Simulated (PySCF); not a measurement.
C₃H₉FOSi (SMILES CC(C)O[SiH2]F), singlet, at a GFN2-xTB geometry; CASSCF(6,5)/STO-3G (PySCF).

A correct input:

Here is a job for PySCF.
```python
from pyscf import gto, scf, mcscf
import numpy

mol = gto.Mole()
mol.atom = '''
    Si    1.487163   -0.292541    0.476934
    F     1.923733    1.200194    0.047600
    O     0.049958   -0.666787   -0.119779
    C    -1.267581   -0.221341    0.107917
    C    -2.204179   -1.102168   -0.712837
    C    -1.413012    1.249925   -0.263511
    H     1.545960   -0.234331    1.929923
    H     2.341768   -1.218227   -0.229561
    H    -1.491986   -0.349432    1.177216
    H    -3.238325   -0.827747   -0.524630
    H    -1.988795   -0.980939   -1.771360
    H    -2.059064   -2.146077   -0.447373
    H    -0.744523    1.857805    0.340586
    H    -2.436102    1.578048   -0.101420
    H    -1.153846    1.390534   -1.310047
'''
mol.basis = 'sto-3g'
mol.charge = 0
mol.spin = 0
mol.verbose = 4
mol.build()

mf = scf.RHF(mol)
mf.kernel()
mc = mcscf.CASSCF(mf, 5, 6)
mc.fix_spin_(ss=0.0)
mc.kernel()
occ = numpy.linalg.eigvalsh(mc.fcisolver.make_rdm1(mc.ci, mc.ncas, mc.nelecas))[::-1]
ss = mc.fcisolver.spin_square(mc.ci, mc.ncas, mc.nelecas)[0]
print('natural occupations', occ.round(4), ' <S^2>', round(ss, 4))
```

It converges to -575.01617 Eh.

Edit:
```diff
 mf.kernel()
-mc = mcscf.CASSCF(mf, 5, 6)
+mc = mcscf.CASSCF(mf, 5, 7)
 mc.fix_spin_(ss=0.0)
```

Predict the outcome of the edited job.

The active electrons leave an odd number for the core. The run stops with an error: `AssertionError`.

Edit:
```diff
 mc.fix_spin_(ss=0.0)
+mc.max_cycle_macro = 1
 mc.kernel()
```

Predict the outcome of the edited job.

max_cycle_macro is too small. The run doesn't converge: `1-step CASSCF not converged,   1 macro ( 21 JK   4 micro) steps`.

Edit:
```diff
 mf.kernel()
-mc = mcscf.CASSCF(mf, 5, 6)
+mc = mcscf.CASSCF(mf, 6, 5)
 mc.fix_spin_(ss=0.0)
```

What does the program do after this edit?

The numbers of orbitals and electrons are swapped; PySCF takes orbitals first. The run stops with an error: `AssertionError`.
